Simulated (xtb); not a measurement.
Input for xtb:
```
$ xtb mol.xyz --gfn 1 --chrg 1 --etemp 1000 --json

# file mol.xyz
23

C      3.63629044     0.60895657     0.75535384
Si     2.01947373     0.02387259    -0.01547822
C      2.23984704    -1.10440938    -1.51822069
Se     0.13599194     0.65166700     0.85398131
Si    -1.92275915    -0.34279573    -0.41222700
C     -1.78464750     0.51553423    -2.10163194
C     -1.54811273    -2.20576155    -0.37175647
C     -3.27290852     0.28444337     0.75797851
H      3.45231706     1.16010401     1.67493765
H      4.28852525    -0.23057797     0.98996723
H      4.17728799     1.26576157     0.07635533
H      1.34882471    -1.13708736    -2.13998063
H      3.06890730    -0.77209312    -2.14003650
H      2.46129837    -2.12213480    -1.20308861
H     -0.93064621     0.16988368    -2.67846420
H     -1.69373062     1.59287504    -1.98683539
H     -2.67414542     0.32569972    -2.69545412
H     -1.31388989    -2.53819601     0.63649348
H     -2.41426382    -2.76967874    -0.70589163
H     -0.71627181    -2.47878887    -1.01569838
H     -4.26368870     0.00721790     0.40788299
H     -3.14800329    -0.12607354     1.75783402
H     -3.24306317     1.36875500     0.84414770
```

### Question
What does this run give for the total energy (a free energy at this electronic temperature), partial charges in atom order, HOMO-LUMO gap?

### Answer

```json
{
  "total energy (a free energy at this electronic temperature)": "-25.339463 Ha",
  "partial_charges_in_atom_order": "C1 -0.16, Si2 0.42, C3 -0.17, Se4 -0.01, Si5 0.37, C6 -0.19, C7 -0.19, C8 -0.18, H9 0.08, H10 0.09, H11 0.09, H12 0.07, H13 0.08, H14 0.08, H15 0.06, H16 0.07, H17 0.08, H18 0.07, H19 0.08, H20 0.06, H21 0.08, H22 0.07, H23 0.07",
  "HOMO-LUMO gap": "4.30 eV"
}
```
